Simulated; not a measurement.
Cm LXXXIV, configuration [Ne] 3s2 3p1.

Calculated with a radial shooting solver on a logarithmic mesh with Libxc functionals: scalar-relativistic Kohn-Sham, PBE, spin-polarised, spherical densities, finite nucleus; open shells are filled with parallel spins first (spin-orbit coupling, left out, can overturn this in heavy ions); Fermi nuclear charge, rms radius 5.8153 fm.

Energy parts (Ry):
part                       energy
total                 -42841.3821
kinetic                54393.0632
electron-nucleus      -99675.1904
Hartree                 2868.0396
exchange-correlation    -427.2945

Orbitals (lengths in bohr, moments of r in powers of bohr; r(max) is where P^2 peaks):
orbital  occ.  eigenvalue (Ry)    r(max)
1s up       1        -10074.85  0.007509
1s down     1        -10074.44  0.007509
2s up       1        -2385.954   0.04494
2s down     1        -2385.630   0.04494
2p up       3        -2061.483   0.03876
2p down     3        -2061.043   0.03877
3s up       1        -967.9130    0.1227
3s down     1        -966.3150    0.1227
3p up       1        -874.5677    0.1245
3p down     0        -872.9934    0.1245
3d up       0        -815.9416   0.09967
3d down     0        -814.6408   0.09953
4s up       0        -515.6272    0.2447
4s down     0        -514.9628    0.2448

The highest occupied level is 3p up at -11899.1 eV. Spin moment in Bohr magnetons: 1. Summed over all electrons, <r^2> = 0.08388 bohr^2, which gives a Langevin (diamagnetic) susceptibility term of -0.0664 x 10^-6 cm^3/mol. For comparison, the ionisation energy in NIST's Atomic Spectra Database is 12950 eV (theoretical). In exact Kohn-Sham theory the highest level is minus the ionisation energy, but local and semilocal functionals leave it too shallow, through self-interaction and a potential that decays too fast; potentials with the right tail come closer. The density falls to 0.001 e/bohr^3 at r = 0.41 bohr. The spin density at the nucleus is -251.7 e/bohr^3 (1s -267.5, 2s 24.2, 3s -8.3). The electron density at the nucleus is 9.628e+06 e/bohr^3 (large components only).

Run time: the run behind this took 0.11 s of wall time on one thread (processor not recorded).
